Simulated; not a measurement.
The numbers below are computed, except where a source is named.
Charge is removed step by step from the 7s1/2 level of Am+, starting from [Rn] 5f7 7s1. Level of theory: Dirac Kohn-Sham, PBE, spin-unpolarised, spherical densities, finite nucleus; open shells are shared between the two j in proportion to 2j + 1; Fermi nuclear charge, rms radius 5.9048 fm (a radial shooting solver on a logarithmic mesh with Libxc functionals).

| removed (e) | E - E(0) (eV) | eigenvalue (eV) | E minus straight line (eV) |
|---|---|---|---|
| 0 | 0.000 | -9.031 | 0.000 |
| 0.125 | 1.172 | -9.720 | -0.312 |
| 0.25 | 2.430 | -10.418 | -0.537 |
| 0.375 | 3.777 | -11.127 | -0.674 |
| 0.5 | 5.212 | -11.846 | -0.722 |
| 0.625 | 6.739 | -12.575 | -0.679 |
| 0.75 | 8.357 | -13.312 | -0.545 |
| 0.875 | 10.067 | -14.050 | -0.318 |
| 1 | 11.868 | -14.771 | 0.000 |

Removing the whole electron costs 11.868 eV by Delta-SCF, against 9.031 eV from minus the eigenvalue at the starting occupation. Slater's transition state (half an electron removed) gives 11.846 eV. Integrating minus the eigenvalue over the occupation (Janak's theorem) gives 11.868 eV. The mean slope of the eigenvalue, de/dn, is 5.74 eV per electron. Ionisation energy of Am+ in the NIST Atomic Spectra Database: 11.7 eV (semi-empirical).

Beside tabulated values, note that spin-unpolarised runs miss the spin-polarisation part of the exchange energy of open shells.

Run times: 9 timed runs behind this took 0.19 s of wall time each, on one thread (processor not recorded).
